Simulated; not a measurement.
Results of a calculation; reference values are marked as such.
Dy V, 62 electrons, occupied as [Xe] 4f8.

Code: a radial shooting solver on a logarithmic mesh with Libxc functionals. Model: scalar-relativistic Kohn-Sham, PBE, spin-polarised, spherical densities, point nucleus; open shells are filled with parallel spins first (spin-orbit coupling, left out, can overturn this in heavy ions).

Energy parts (Ry):
| part | energy |
|---|---|
| total | -24308.5862 |
| kinetic | 26229.6547 |
| electron-nucleus | -59250.9924 |
| Hartree | 9235.6074 |
| exchange-correlation | -522.8560 |

Orbitals (lengths in bohr, moments of r in powers of bohr; r(max) is where P^2 peaks; r(90%) holds 90 % of the orbital's charge):
orbital	occ.	eigenvalue (Ry)	r(max)	<1/r>	r(90%)	<r>
1s down	1	-3948.024	0.01337	74.58	0.0382	0.02111
1s up	1	-3948.024	0.01337	74.58	0.0382	0.02111
2s up	1	-660.7474	0.07603	17.33	0.139	0.08977
2s down	1	-660.7432	0.07603	17.33	0.139	0.08977
2p up	3	-586.6574	0.06169	16.09	0.129	0.07946
2p down	3	-586.6544	0.06169	16.09	0.129	0.07946
3s up	1	-150.3549	0.2155	6.373	0.344	0.2346
3s down	1	-150.1610	0.2154	6.380	0.344	0.2344
3p up	3	-127.6157	0.2118	5.972	0.349	0.2335
3p down	3	-127.4225	0.2116	5.979	0.349	0.2333
3d up	5	-98.36792	0.1730	5.664	0.330	0.2123
3d down	5	-98.22034	0.1729	5.670	0.330	0.2120
4s up	1	-33.11984	0.4936	2.696	0.759	0.5286
4s down	1	-32.69627	0.4935	2.694	0.759	0.5287
4p up	3	-25.61020	0.5154	2.475	0.813	0.5595
4p down	3	-25.19251	0.5152	2.473	0.814	0.5598
4d up	5	-15.38280	0.5331	2.191	0.906	0.6043
4d down	5	-14.97228	0.5330	2.186	0.909	0.6056
5s up	1	-7.07833	1.129	1.073	1.77	1.240
5s down	1	-6.88498	1.140	1.056	1.80	1.256
5p up	3	-5.15750	1.265	0.9246	2.05	1.416
5p down	3	-5.01559	1.281	0.9066	2.08	1.438
4f up	7	-4.19294	0.5276	1.688	1.26	0.7543
4f down	1	-3.81776	0.5300	1.659	1.31	0.7761
5d up	0	-2.80769	1.618	0.6760	2.81	1.893
5d down	0	-2.73910	1.650	0.6592	2.87	1.932
6s up	0	-2.42355	2.603	0.4668	3.88	2.762
6s down	0	-2.39004	2.637	0.4616	3.92	2.793

The highest occupied level is 4f down at -51.943 eV. The density falls to 0.001 e/bohr^3 at r = 3.04 bohr. Summed over all electrons, <r^2> = 31.12 bohr^2, which gives a Langevin (diamagnetic) susceptibility term of -24.6 x 10^-6 cm^3/mol. Spin moment in Bohr magnetons: 6.

Time and hardware: the run behind this took 0.32 s of wall time on one thread (processor not recorded).
